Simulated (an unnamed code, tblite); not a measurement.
Series Cu(acac)L: gap (eV) at several levels, gas phase, relaxed structures; the unnamed code, xTB through tblite. Names give formal oxidation states. The structures are stationary points that may keep the symmetry of their start.

```json
{"species": "Cu(acac)(CNMe) (C7H10CuNO2)", "state": "singlet", "geometry": "r2SCAN-D4/def2-SVP", "GFN1-xTB": "2.50", "GFN2-xTB": "2.47", "PBE-D4/def2-SVP": "3.01", "r2SCAN-D4/def2-TZVP": "3.28", "PBE0-D4/def2-SVP": "5.34", "PBE0-D4/def2-TZVP": "5.29"}
{"species": "Cu(acac)(SMe2) (C7H13CuO2S)", "state": "singlet", "geometry": "PBE-D4/def2-SVP", "GFN1-xTB": "2.39", "GFN2-xTB": "1.86", "PBE-D4/def2-SVP": "2.58", "r2SCAN-D4/def2-TZVP": "2.89", "PBE0-D4/def2-SVP": "4.96", "PBE0-D4/def2-TZVP": "4.99"}
{"species": "Cu(acac)(C2Me2) (C9H13CuO2)", "state": "singlet", "geometry": "PBE-D4/def2-SVP", "GFN1-xTB": "2.62", "GFN2-xTB": "2.41", "PBE-D4/def2-SVP": "3.33", "r2SCAN-D4/def2-TZVP": "3.60", "PBE0-D4/def2-SVP": "5.44", "PBE0-D4/def2-TZVP": "5.38"}
```

Over the 3 species that have every level, the mean is 2.50 at GFN1-xTB, 2.25 at GFN2-xTB, 2.97 at PBE-D4/def2-SVP, 3.26 at r2SCAN-D4/def2-TZVP, 5.25 at PBE0-D4/def2-SVP, 5.22 at PBE0-D4/def2-TZVP. Orbital gaps grow with the share of exact exchange and aren't one observable across functionals.

Hardware: 53 runs behind this (inputs of 21 to 25 atoms), on 1 to 4 threads of various AMD EPYC and Intel Xeon processors, plus one NVIDIA H100 GPU for 9 of the runs. The hosts and some GPUs were shared. The unnamed code was a development build.
